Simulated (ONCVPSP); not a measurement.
Building the ONCV potential for vanadium (PBE, scalar-relativistic).

* Element: V (Z = 23)
* Generator: ONCVPSP 4.0.1
* Type: optimised norm-conserving Vanderbilt (ONCV)
* Functional: PBE
* Relativity: scalar-relativistic
* Frozen core: [Ne] 3s2
* Valence charge: 11
* Reference configuration: 3p6 3d3 (charge +2)
* Partial waves: s scattering state at 0.28 Ha: rc 1.30 bohr, ncon 4, nbas 8, qcut 5.8 1/bohr, 2 projectors, debl 3.5 Ha; 3p: rc 1.55 bohr, ncon 4, nbas 8, qcut 8.1 1/bohr, 3 projectors, debl 1.2 Ha; 3d: rc 1.10 bohr, ncon 5, nbas 9, qcut 8.4 1/bohr, 2 projectors, debl 2.4 Ha; f scattering state at 0.39 Ha: rc 1.10 bohr, ncon 5, nbas 10, qcut 11.5 1/bohr, local
* Local potential: the f channel
* Core correction: none

All-electron outer shells of the reference configuration (PBE, scalar-relativistic, ld1.x):

| shell | level (eV) | outermost node (bohr) | outermost maximum (bohr) |
| --- | --- | --- | --- |
| 3p | -60.58 | 0.35 | 0.84 |
| 3d | -21.32 | – | 0.88 |

**Question.** Does the generator finish with these settings?

**Answer.** No. ONCVPSP 4.0.1 stopped with "ERROR pspot: first pseudo wave function has node, program will stop": the optimised pseudo-wave of the first projector has a node, so the radial equation cannot be inverted for a potential. It happened in the s channel.

Cost: the ONCVPSP run behind this lasted 0.34 s of wall time on one thread (processor not recorded).
